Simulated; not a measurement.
Ligand exchange: C2H9ClSi2 + C2H7N → C2H11NSi2 + C2H5Cl

Species: C2H9ClSi2 `CC[SiH]([SiH3])Cl`, singlet; C2H7N (ethanamine) `CCN`, singlet; C2H11NSi2 `CC[SiH](N)[SiH3]`, singlet; C2H5Cl (chloroethane) `CCCl`, singlet. The partners trade Cl for NH2: Si–Cl and C–NH2 bonds give way to Si–NH2 and C–Cl.

Shapes, held fixed at every level: PBE0-D4/def2-TZVP. Flexible molecules stand in one conformer, not always the lowest. Programs: an electronic-structure code. Electronic energies: no zero-point or thermal term.

Problem. Estimate ΔE of this reaction.

Solution. The highest level, CCSD(T)/CBS estimate, gives ΔE = +40.6 kJ/mol; the levels span +40.1 to +44.3. The column of differences is taken from that level and isn't an error. No measured value is set beside it here. The CBS estimate extrapolates MP2 from def2-TZVPP and def2-QZVPP and adds CCSD(T) − MP2 in the triple-zeta set, cores frozen.

```csv
level,kind,ΔE (kJ/mol),less CCSD(T)/CBS estimate
PBE-D4/def2-TZVPP,GGA,+42.9,+2.3
B3LYP-D4/def2-TZVPP,global hybrid,+40.1,-0.5
PBE0-D4/def2-TZVPP,global hybrid,+44.3,+3.7
wB97M-V/def2-TZVPP,range-separated hybrid,+41.8,+1.2
B2PLYP/def2-TZVPP,double hybrid,+40.1,-0.5
MP2/def2-TZVPP,perturbation theory,+41.1,+0.5
CCSD(T)/def2-TZVPP,coupled cluster or CI,+40.6,0.0
CCSD(T)/CBS estimate,coupled cluster or CI,+40.6,0.0
```

Timing: 27 of the runs behind this (inputs of 8 to 16 atoms) needed 1.2 to 86 s of wall time each (median 6 s), on 2 threads of AMD EPYC 7R13 or Arm Neoverse V1 (where recorded), plus one NVIDIA H100 GPU for 13 of the runs. Some hosts and some GPUs were shared, and the program was a development build.
